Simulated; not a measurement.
The numbers below are computed, except where a source is named.
The einsteinium ion Es+, configuration [Rn] 5f11 7s1. Level of theory: scalar-relativistic Kohn-Sham, AM05, spin-polarised, spherical densities, finite nucleus; open shells are filled with parallel spins first (spin-orbit coupling, left out, can overturn this in heavy ions); Fermi nuclear charge, rms radius 5.85 fm (estimated from 0.836 A^(1/3) + 0.57 fm) (a radial shooting solver on a logarithmic mesh with Libxc functionals).

Unscreened Slater integrals over Kohn-Sham orbitals (cm^-1). They are taken over the spin-up orbitals.

integral,value
"F0(7s,7s)",56678
"F0(7s,5f)",71646
"G3(7s,5f)",4039.2
"F0(7s,6p)",69387
"G1(7s,6p)",7361.8
"F0(7s,6s)",71076
"G0(7s,6s)",2627.8
"F0(5f,5f)",175880
"F2(5f,5f)",85888
"F4(5f,5f)",55704
"F6(5f,5f)",40780
"F0(5f,6p)",137940
"F2(5f,6p)",59732
"G2(5f,6p)",39246
"G4(5f,6p)",28727
"F0(5f,6s)",162120
"G3(5f,6s)",50151
"F0(6p,6p)",121730
"F2(6p,6p)",66168
"F0(6p,6s)",134630
"G1(6p,6s)",81410
"F0(6s,6s)",154770

Derived for the open shells (J is the average intra-shell exchange parameter used in DFT+U). 5f: F4/F2 = 0.649, F6/F2 = 0.475, J = (286 F2 + 195 F4 + 250 F6)/6435 = 7090 cm^-1.

The calculation behind this took 0.34 s of wall time on one thread (processor not recorded).
